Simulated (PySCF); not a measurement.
2-selenophenecarboxylic acid, C5H4O2Se.
Structure used (GFN2-xTB), in Å, numbered top down from 1:
```
atom  x, y, z in Å
O1    -2.484    1.089    0.389
C2    -1.855    0.126    0.031
O3    -2.440   -1.012   -0.402
C4    -0.411   -0.003   -0.007
C5     0.532    0.925    0.352
C6     1.859    0.485    0.195
C7     1.980   -0.786   -0.285
Se8    0.351   -1.595   -0.603
H9    -3.405   -0.931   -0.379
H10    0.260    1.900    0.718
H11    2.708    1.102    0.436
H12    2.906   -1.300   -0.473
```

The closed-shell SCF was solved with PySCF and density fitting under several settings on one GFN2-xTB geometry (grid level 2 and gas phase unless stated).

```
                                                    settings  basis functions  SCF cycles      E (Eh)  HOMO (eV)  LUMO (eV)  dipole (D)
                                               PBE0/pcSseg-1              180          13  -2743.9850      -7.32      -1.80        2.12
                                              PBE0/def2-SVPD              219          13  -2743.7560      -7.35      -1.89        2.27
LC-wPBE/pcseg-1, IEF-PCM methanol, energy threshold 1e-06 Eh              145           9  -2744.0515      -9.84       0.18        2.63
                                           BP86/ANO-RCC-VDZP              145          16  -2726.8320      -6.25      -2.58        2.21
                                                  PBE0/3-21G               93          13  -2731.0125      -7.02      -1.31        1.71
                               X3LYP/6-31G, start guess vsap               98          14  -2744.2395      -6.86      -1.57        1.93
                                              OLYP/def2-SVPD              219          15  -2745.0063      -6.13      -2.47        2.27
```

Question: Estimate the rows for these settings: (1) WP04/pcseg-1, grid level 1, start guess huckel; (2) BP86/pcSseg-1, grid level 1, start guess vsap.

Answer: 
```tsv
settings	basis functions	SCF cycles	E (Eh)	HOMO (eV)	LUMO (eV)	dipole (D)
WP04/pcseg-1, grid level 1, start guess huckel	145	18	-2764.2773	-8.40	-3.89	2.36
BP86/pcSseg-1, grid level 1, start guess vsap	180	17	-2744.9509	-6.36	-2.65	2.07
```

Question: Over all rows, what range does the HOMO–LUMO gap span?

Answer: From 3.66 eV (OLYP/def2-SVPD) to 10.02 eV (LC-wPBE/pcseg-1, IEF-PCM methanol, energy threshold 1e-06 Eh). The functional of the narrowest has no exact exchange, that of the widest range-separated exact exchange.

Question: Compare two rows with the functional PBE0: PBE0/pcSseg-1 and PBE0/def2-SVPD. Which energy is lower, and by how much?

Answer: PBE0/pcSseg-1 (180 functions) lies 0.2290 Eh or 144 kcal/mol below PBE0/def2-SVPD (219 functions). The smaller set gives the lower energy; the two sets aren't nested, so the variational bound doesn't order them by size.

Cycle counts include a coarse-grid stage where the run had one. WP04 was designed for NMR shieldings or shifts; total energies of different functionals aren't comparable. ANO-RCC sets were contracted for a scalar-relativistic Hamiltonian, but ran non-relativistically here. The structure is a single GFN2-xTB conformer; no vibrational corrections.

Time and hardware: 9 timed runs behind this (inputs of 12 atoms) took 5.3 to 57 s of wall time each (median 14 s), on one thread of AMD EPYC 9R45. Of these: PBE0/3-21G NMR shielding, 5.3 s; WP04/pcseg-1 indirect spin-spin coupling, 10 s; LC-wPBE/pcseg-1 indirect spin-spin coupling, 12 s; BP86/pcSseg-1 indirect spin-spin coupling, 17 s; TDDFT PBE0/def2-SVPD, 19 s; BP86/ANO-RCC-VDZP indirect spin-spin coupling, 57 s. This isn't a like-for-like benchmark. The hosts were shared with other jobs.
